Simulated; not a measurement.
`CC(C)[O][Ti]([Cl])([Cl])[O]C(C)C`, relaxed with RKS PBE0-D4/def2-TZVP from a PBE-D4/def2-SVP geometry. The force threshold is 0.005 eV/Å; the program also tests the step.

The species carries charge 0 and has multiplicity 1.

Start:

```xyz
25

C    -2.223   -1.179   -2.212
C    -2.068   -1.019   -0.701
C    -3.196   -1.663    0.100
O    -0.832   -1.611   -0.307
Ti    0.811   -1.209    0.200
Cl    2.218   -1.479   -1.509
Cl    1.438   -2.399    1.974
O     0.848    0.491    0.621
C     1.524    1.701    0.957
C     2.542    1.421    2.060
C     2.141    2.287   -0.312
H    -1.361   -0.728   -2.743
H    -3.151   -0.685   -2.564
H    -2.272   -2.254   -2.483
H    -2.014    0.068   -0.451
H    -4.169   -1.198   -0.158
H    -3.025   -1.537    1.187
H    -3.256   -2.748   -0.121
H     0.742    2.395    1.344
H     3.340    0.745    1.690
H     3.012    2.365    2.402
H     2.054    0.935    2.928
H     1.363    2.478   -1.077
H     2.879    1.578   -0.740
H     2.654    3.244   -0.087
```

```
step  energy (eV)  largest force (eV/Å)  largest move (Å)
   1  -58691.9480                 0.531             0.000
   2  -58692.0310                 0.147             0.030
   3  -58692.0391                 0.051             0.015
   4  -58692.0398                 0.046             0.011
   5  -58692.0428                 0.053             0.079
   6  -58692.0440                 0.051             0.065
   7  -58692.0445                 0.058             0.104
   8  -58692.0453                 0.022             0.023
   9  -58692.0455                 0.026             0.024
  10  -58692.0457                 0.006             0.010
  11  -58692.0457                 0.001             0.007
  12  -58692.0457                 0.009             0.019
  13  -58692.0457                 0.006             0.007
  14  -58692.0457                 0.002             0.009
```

End:

```xyz
25

C    -2.280   -1.128   -2.218
C    -2.084   -0.988   -0.723
C    -3.148   -1.702    0.082
O    -0.821   -1.521   -0.378
Ti    0.801   -1.242    0.215
Cl    2.278   -1.715   -1.370
Cl    1.170   -2.447    2.041
O     0.969    0.440    0.614
C     1.558    1.680    0.950
C     2.583    1.465    2.042
C     2.143    2.301   -0.301
H    -1.483   -0.617   -2.762
H    -3.237   -0.694   -2.515
H    -2.271   -2.182   -2.503
H    -2.078    0.077   -0.455
H    -4.133   -1.286   -0.141
H    -2.961   -1.596    1.152
H    -3.157   -2.767   -0.163
H     0.746    2.313    1.329
H     3.402    0.841    1.677
H     2.996    2.424    2.365
H     2.131    0.973    2.905
H     1.375    2.430   -1.065
H     2.931    1.662   -0.707
H     2.571    3.279   -0.070
```

Run time 37 s (11 threads of an AMD EPYC 7R13 on a shared host and a whole NVIDIA H100 80 GB); peak host memory 1.2 GiB.
